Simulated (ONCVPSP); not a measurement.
Pseudopotential generation for Te: ONCV, PBE, scalar-relativistic.

The input file (ONCVPSP 4.0.1):

```
# ATOM AND REFERENCE CONFIGURATION
# atsym  z   nc   nv     iexc    psfile
  Te 52.00    6    5        4      upf
#
#   n    l    f
    1    0    2.00
    2    0    2.00
    2    1    6.00
    3    0    2.00
    3    1    6.00
    3    2   10.00
    4    0    2.00
    4    1    6.00
    4    2   10.00
    5    0    2.00
    5    1    4.00
#
# PSEUDOPOTENTIAL AND OPTIMIZATION
# lmax
    2
#
#   l,   rc,      ep,       ncon, nbas, qcut
    0    1.20    0.00    3    6   12.40
    1    1.25    0.00    4    7   11.00
    2    0.85    0.00    4    7    9.60
#
# LOCAL POTENTIAL
# lloc, lpopt,  rc(5),   dvloc0
    4    3    0.65    0.00
#
# VANDERBILT-KLEINMAN-BYLANDER PROJECTORs
# l, nproj, debl
    0    2    1.90
    1    3    0.60
    2    2    1.20
#
# MODEL CORE CHARGE
# icmod, fcfact, rcfact
    2    0.25    0.85
#
# LOG DERIVATIVE ANALYSIS
# epsh1, epsh2, depsh
   -8.00    5.00    0.04
#
# OUTPUT GRID
# rlmax, drl
    6.00    0.01
#
# TEST CONFIGURATIONS
# ncnf
    4
# nvcnf
#   n    l    f
    5
    4    0    2.00
    4    1    6.00
    4    2   10.00
    5    0    2.00
    5    1    3.00
#
    5
    4    0    2.00
    4    1    6.00
    4    2   10.00
    5    0    2.00
    5    1    2.00
#
    5
    4    0    2.00
    4    1    6.00
    4    2   10.00
    5    0    2.00
    5    1    1.00
#
    5
    4    0    2.00
    4    1    5.00
    4    2   10.00
    5    0    2.00
    5    1    4.00
#
```

Command:

```bash
oncvpsp.x < Te.dat > Te.out
```

Output (shortened: citation, most of the input echo, consistency checks and plot data are left out):

```
ONCVPSP  (Optimized Norm-Conservinng Vanderbilt PSeudopotential)
scalar-relativistic version 4.0.1

#   n    l    f        energy (Ha)
    1    0    2.00    -1.1623554E+03
    2    0    2.00    -1.7824669E+02
    2    1    6.00    -1.6000618E+02
    3    0    2.00    -3.5471808E+01
    3    1    6.00    -2.9543182E+01
    3    2   10.00    -2.0581524E+01
    4    0    2.00    -6.0411404E+00
    4    1    6.00    -4.2044566E+00
    4    2   10.00    -1.5307180E+00
    5    0    2.00    -5.5523108E-01
    5    1    4.00    -2.1877984E-01

Reference configufation results
  iterations    25
  all-electron total energy (Ha)   -6.79448158D+03

Begin loop to  construct optimized pseudo wave functions
and semi-local pseudopoentials for all angular momenta

Calculating optimized projector #   1

 for l=   0

    Fraction of norm inside rc  0.941970
    Optimizing pswf for qcut=  12.40 a_B^-1,  ecut=  76.85 Ha
    Residual kinetic energy error=  3.81D-07 Ha

    Energy error per electron        Cutoff
         Ha          eV             Ha
         0.01000     0.27211       38.95
         0.00100     0.02721       48.30
         0.00010     0.00272       55.81
         0.00001     0.00027       61.84

Calculating optimized projector #   2

 for l=   0

    Fraction of norm inside rc  0.076871
    Optimizing pswf for qcut=  12.40 a_B^-1,  ecut=  76.85 Ha
    Residual kinetic energy error=  5.46D-08 Ha

    Energy error per electron        Cutoff
         Ha          eV             Ha
         0.01000     0.27211       34.93
         0.00100     0.02721       46.42
         0.00010     0.00272       55.77
         0.00001     0.00027       63.28

   Wellstate for l =  1  n =  6
     eigenvalue =   0.3812
     asymptotic potential =   0.8812
     half-point radius =  6.1562

Calculating optimized projector #   1

 for l=   1

    Fraction of norm inside rc  0.921484
    Optimizing pswf for qcut=  10.99 a_B^-1,  ecut=  60.36 Ha
    Residual kinetic energy error=  1.37D-06 Ha

    Energy error per electron        Cutoff
         Ha          eV             Ha
         0.01000     0.27211       20.79
         0.00100     0.02721       33.74
         0.00010     0.00272       47.12
         0.00001     0.00027       54.39

Calculating optimized projector #   2

 for l=   1

    Fraction of norm inside rc  0.043811
    Optimizing pswf for qcut=  10.99 a_B^-1,  ecut=  60.36 Ha
    Residual kinetic energy error=  2.36D-06 Ha

    Energy error per electron        Cutoff
         Ha          eV             Ha
         0.01000     0.27211       17.12
         0.00100     0.02721       23.30
         0.00010     0.00272       45.52
         0.00001     0.00027       55.10

Calculating optimized projector #   3

 for l=   1

    Fraction of norm inside rc  0.023239
    Optimizing pswf for qcut=  10.99 a_B^-1,  ecut=  60.36 Ha
    Residual kinetic energy error=  1.52D-06 Ha

    Energy error per electron        Cutoff
         Ha          eV             Ha
         0.01000     0.27211       15.79
         0.00100     0.02721       21.73
         0.00010     0.00272       43.24
         0.00001     0.00027       53.87

WARNING wellstate: negative energy specified for n= 5 l=  2
WARNING scattering state with energy  0.25000000
WARNING will be used for the first projector

   Wellstate for l =  2  n =  5
     eigenvalue =   0.2500
     asymptotic potential =   0.7500
     half-point radius =  5.6764

Calculating optimized projector #   1

 for l=   2

    Fraction of norm inside rc  0.414356
    Optimizing pswf for qcut=   9.61 a_B^-1,  ecut=  46.15 Ha
    Residual kinetic energy error=  5.65D-03 Ha

    Energy error per electron        Cutoff
         Ha          eV             Ha
         0.01000     0.27211       42.90
         0.00100     0.02721       88.43
         0.00010     0.00272      220.97
         0.00001     0.00027      258.93

Calculating optimized projector #   2

 for l=   2

    Fraction of norm inside rc  0.023013
    Optimizing pswf for qcut=   9.61 a_B^-1,  ecut=  46.15 Ha
    Residual kinetic energy error=  6.34D-04 Ha

    Energy error per electron        Cutoff
         Ha          eV             Ha
         0.01000     0.27211       29.50
         0.00100     0.02721       43.37
         0.00010     0.00272       57.79
         0.00001     0.00027      141.54

Construct Vanderbilt / Kleinmman-Bylander projectors

B matrix Hermiticity error, ll=   0
   1   2    1.2812E-03

  Orthonormal projector coefficients  3.1130E+01  3.9742E+00

B matrix Hermiticity error, ll=   1
   1   2    6.5289E-04
   1   3   -5.3872E-04
   2   3    2.1855E-05

  Orthonormal projector coefficients  3.9423E+01  1.2880E+01  2.1141E+00

B matrix Hermiticity error, ll=   2
   1   2    1.9388E-04

  Orthonormal projector coefficients  2.2294E+01  7.6646E+00

Model core correction analysis
  based on d2Exc/dn_idn_j

d2excae - all-electron derivatives

   -3.656956D-02   -3.356146D-02   -2.640130D-02   -3.000469D-03
   -1.698631D-03
   -3.356156D-02   -3.187116D-02   -2.640960D-02   -3.424943D-03
   -1.752633D-03
   -2.640147D-02   -2.640968D-02   -2.490456D-02   -6.359856D-03
   -3.047846D-03
   -3.000421D-03   -3.424830D-03   -6.359593D-03   -2.459496D-02
   -1.975620D-02
   -1.698642D-03   -1.752616D-03   -3.047756D-03   -1.975592D-02
   -2.089406D-02

d2excps - pseudofunction derivatives with no core correction

   -4.057839D-02   -3.726032D-02   -2.891305D-02   -3.625986D-03
   -2.047639D-03
   -3.726045D-02   -3.490452D-02   -2.847613D-02   -4.048158D-03
   -2.072250D-03
   -2.891327D-02   -2.847623D-02   -2.661127D-02   -6.660136D-03
   -3.210474D-03
   -3.625976D-03   -4.048073D-03   -6.659877D-03   -2.467421D-02
   -1.980463D-02
   -2.047668D-03   -2.072246D-03   -3.210386D-03   -1.980435D-02
   -2.092083D-02

rms 2nd derivative error    1.777186E-03

amplitude prefactor, scale prefactor
   10.4632    1.1724

d2excps - pseudofunction derivatives with core correction

   -3.528853D-02   -3.277610D-02   -2.710920D-02   -2.851398D-03
   -1.614255D-03
   -3.277619D-02   -3.116438D-02   -2.699960D-02   -3.383918D-03
   -1.705799D-03
   -2.710933D-02   -2.699965D-02   -2.599610D-02   -6.362854D-03
   -3.054206D-03
   -2.851342D-03   -3.383803D-03   -6.362593D-03   -2.457276D-02
   -1.974597D-02
   -1.614260D-03   -1.705779D-03   -3.054116D-03   -1.974569D-02
   -2.088748D-02

rms 2nd derivative error    5.032385E-04

Pseudoatom total energy -268.449479

Diagnostic tests using Vanderbilt-Kleinman-Bylander pseudopotentials
  1 or more projectors used as specified by nproj input data

   l    rcore       rmatch      e in        delta e   norm test  slope test

   0   1.2028316   1.2393522  -6.0411404   0.0000004   1.0003052   1.0002898
   0   1.2028316   1.2393522  -0.5552311   0.0000243   1.0000943   1.0000757

   1   1.2542690   1.2923514  -4.2044566  -0.0000001   1.0002818   1.0002901
   1   1.2542690   1.2923514  -0.2187798   0.0000186   1.0001024   1.0000856
   1   1.2542690   1.2923514   0.3812201   0.0000948   1.0005085   1.0005085

   2   0.8502017   0.8760156  -1.5307180   0.0000887   1.0002363   1.0003502
   2   0.8502017   0.8760156   0.2500000   0.0001518   1.0005730   1.0005730

 Testing for bound ghosts
   n   l    E NL Schr. Eq   E Basis Diag.   E Cutoff

   1   0       -6.041140       -6.040862     88.97
   2   0       -0.555207       -0.482777     88.97

   2   1       -4.204457       -4.204454    193.49
   3   1       -0.218761       -0.077554    193.49

   3   2       -1.530629       -1.512833    355.66

 Testing for highly-localized positive-energy ghosts
       l    <radius>/rc     E Basis Diag.   E Cutoff

       0        0.231361        5.425236     88.97  WARNING - GHOST(+)

Test configuration 0

   n   l     f        eae           eps        diff
   1   0  2.0000-1162.35542702
   2   0  2.0000 -178.24669001
   2   1  6.0000 -160.00617970
   3   0  2.0000  -35.47180848
   3   1  6.0000  -29.54318162
   3   2 10.0000  -20.58152409
   4   0  2.0000   -6.04114043   -6.04114001    4.12D-07
   4   1  6.0000   -4.20445660   -4.20445670   -1.02D-07
   4   2 10.0000   -1.53071796   -1.53062929    8.87D-05
   5   0  2.0000   -0.55523108   -0.55520675    2.43D-05
   5   1  4.0000   -0.21877984   -0.21876127    1.86D-05

    Total energies and differences
      AE_ref= -6.79448158D+03  AE_tst= -6.79448158D+03  dif=  0.00D+00
      PS_ref= -2.68449479D+02  PS_tst= -2.68449479D+02  dif=  5.68D-14
      PSP excitation error= -5.68D-14

Test configuration 1

   n   l     f        eae           eps        diff
   1   0  2.0000-1162.69189848
   2   0  2.0000 -178.58157394
   2   1  6.0000 -160.34125294
   3   0  2.0000  -35.80595409
   3   1  6.0000  -29.87734254
   3   2 10.0000  -20.91568308
   4   0  2.0000   -6.37386034   -6.37395153   -9.12D-05
   4   1  6.0000   -4.53702394   -4.53709361   -6.97D-05
   4   2 10.0000   -1.86233163   -1.86222807    1.04D-04
   5   0  2.0000   -0.86152193   -0.86149586    2.61D-05
   5   1  3.0000   -0.50283714   -0.50281342    2.37D-05

    Total energies and differences
      AE_ref= -6.79448158D+03  AE_tst= -6.79412405D+03  dif=  3.58D-01
      PS_ref= -2.68449479D+02  PS_tst= -2.68091876D+02  dif=  3.58D-01
      PSP excitation error= -7.14D-05

Test configuration 2

   n   l     f        eae           eps        diff
   1   0  2.0000-1163.08063762
   2   0  2.0000 -178.96723614
   2   1  6.0000 -160.72726474
   3   0  2.0000  -36.19016583
   3   1  6.0000  -30.26158127
   3   2 10.0000  -21.29992836
   4   0  2.0000   -6.75512185   -6.75540499   -2.83D-04
   4   1  6.0000   -4.91791573   -4.91813281   -2.17D-04
   4   2 10.0000   -2.24124864   -2.24112598    1.23D-04
   5   0  2.0000   -1.20225398   -1.20223950    1.45D-05
   5   1  2.0000   -0.81967105   -0.81965241    1.86D-05

    Total energies and differences
      AE_ref= -6.79448158D+03  AE_tst= -6.79346532D+03  dif=  1.02D+00
      PS_ref= -2.68449479D+02  PS_tst= -2.67432994D+02  dif=  1.02D+00
      PSP excitation error= -2.21D-04

Test configuration 3

   n   l     f        eae           eps        diff
   1   0  2.0000-1163.51337061
   2   0  2.0000 -179.39520717
   2   1  6.0000 -161.15576470
   3   0  2.0000  -36.61586663
   3   1  6.0000  -30.68732196
   3   2 10.0000  -21.72568818
   4   0  2.0000   -7.17609758   -7.17669113   -5.94D-04
   4   1  6.0000   -5.33824560   -5.33870279   -4.57D-04
   4   2 10.0000   -2.65840698   -2.65826521    1.42D-04
   5   0  2.0000   -1.56894548   -1.56896421   -1.87D-05
   5   1  1.0000   -1.16154976   -1.16155426   -4.50D-06

    Total energies and differences
      AE_ref= -6.79448158D+03  AE_tst= -6.79247682D+03  dif=  2.00D+00
      PS_ref= -2.68449479D+02  PS_tst= -2.66444247D+02  dif=  2.01D+00
      PSP excitation error= -4.74D-04

Test configuration 4

   n   l     f        eae           eps        diff
   1   0  2.0000-1163.17486485
   2   0  2.0000 -179.01675722
   2   1  6.0000 -160.78133275
   3   0  2.0000  -36.21945206
   3   1  6.0000  -30.29123157
   3   2 10.0000  -21.32982348
   4   0  2.0000   -6.70055171   -6.70436629   -3.81D-03
   4   1  5.0000   -4.84774428   -4.85121862   -3.47D-03
   4   2 10.0000   -2.13457430   -2.13434132    2.33D-04
   5   0  2.0000   -0.94596520   -0.94606662   -1.01D-04
   5   1  4.0000   -0.55815001   -0.55823170   -8.17D-05

    Total energies and differences
      AE_ref= -6.79448158D+03  AE_tst= -6.78996470D+03  dif=  4.52D+00
      PS_ref= -2.68449479D+02  PS_tst= -2.63927998D+02  dif=  4.52D+00
      PSP excitation error= -4.60D-03
```

The run took about 4.8 s on one core of a shared server CPU.
